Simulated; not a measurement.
`N=C1OC([SiH3])O1`, relaxed with RKS PBE-D4/def2-SVP from a rough embedded geometry. The force threshold is 0.03 eV/Å; the program also tests the step.

Total charge 0; spin multiplicity 1.

Start:

```xyz
11

N    -2.462   -1.551    0.298
C    -1.474   -0.652    0.286
O    -1.222    0.466   -0.464
C    -0.044    0.585    0.300
Si    1.604    0.618   -0.680
O    -0.353   -0.554    1.029
H    -2.210   -2.222    1.014
H    -0.118    1.506    0.938
H     2.806    0.610    0.295
H     1.724   -0.615   -1.486
H     1.750    1.809   -1.529
```

(1) How much energy does the relaxation release, and in how many steps? (An estimate is asked.)

(2) Which bonds change most? (Best estimate.)

(3) Give the relaxed structure. (An estimate is asked.)

## Answers

(1) The calculation gave: 41.82 kJ/mol, in 7 steps, 2 of them rejected.

(2) Computed: N1–C2 from 1.335 to 1.254 Å; C4–O6 from 1.387 to 1.450 Å; Si5–H9 from 1.547 to 1.502 Å; C2–O6 from 1.348 to 1.390 Å.

(3) The program gave:
```xyz
11

N    -2.329   -1.526    0.209
C    -1.412   -0.676    0.303
O    -1.210    0.460   -0.450
C    -0.025    0.688    0.348
Si    1.609    0.579   -0.668
O    -0.298   -0.510    1.117
H    -2.236   -2.279    0.901
H    -0.131    1.602    0.976
H     2.765    0.586    0.292
H     1.572   -0.697   -1.454
H     1.692    1.773   -1.574
```
